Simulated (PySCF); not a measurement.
Molecule: SMILES [Se]1[Se][Se][Se][Se][Se]1, Se6.

Bonds (- single, = double, # triple, : aromatic): Se1-Se2 2.339 Å, Se2-Se3 2.341 Å, Se3-Se4 2.344 Å, Se4-Se5 2.339 Å, Se5-Se6 2.341 Å, Se6-Se1 2.344 Å.

Geometry PBE0-D3(BJ)/def2-SVP throughout; GIAO in PySCF 2.14.0 with density-fitted response routines, gas phase, one conformer, non-relativistic; equivalent atoms averaged; functional PBE0.

(1) How do the absolute shieldings σ depend on the basis set? (ppm; last column core-seconds on shared hosts with different chips, so compare them loosely)

(2) What range do the values span?

(3) Taking the largest basis, def2-TZVP (288 functions), as the yardstick, rank the others by their worst heavy-atom deviation.

Answers

(1) 
```csv
basis set,functions,Se1/Se2/Se3/Se4/Se5/Se6,core-s
STO-3G,108,2251.6,20
pcSseg-0,150,954.9,31
6-31G,162,1097.5,40
cc-pVDZ,162,1211.3,41
6-31G*,192,1189.8,50
def2-SVP,192,1169.3,45
aug-cc-pVDZ,216,1184.6,69
pcSseg-1,246,1066.1,50
cc-pVTZ,258,1173.3,100
def2-TZVP,288,1159.1,98
```

(2) Se1/Se2/Se3/Se4/Se5/Se6 (selenium bonded to 2 Se, in a 6-membered ring): from 954.9 ppm with pcSseg-0 to 2251.6 ppm with STO-3G. 

(3) def2-SVP 10.2 ppm (192 functions), cc-pVTZ 14.2 ppm (258 functions), aug-cc-pVDZ 25.5 ppm (216 functions), 6-31G* 30.7 ppm (192 functions), cc-pVDZ 52.2 ppm (162 functions), 6-31G 61.6 ppm (162 functions), pcSseg-1 93.0 ppm (246 functions), pcSseg-0 204.2 ppm (150 functions), STO-3G 1092.5 ppm (108 functions).

Relativistic effects, spin–orbit coupling among them, are left out; they matter for Se and for the light atoms bonded to it.

A small basis that lands close on one nucleus may do so by chance; judge by the trend and by all nuclei.

Hardware for the timed runs behind this: one thread of Arm Neoverse V1 (where recorded). Some machines were shared with other jobs.
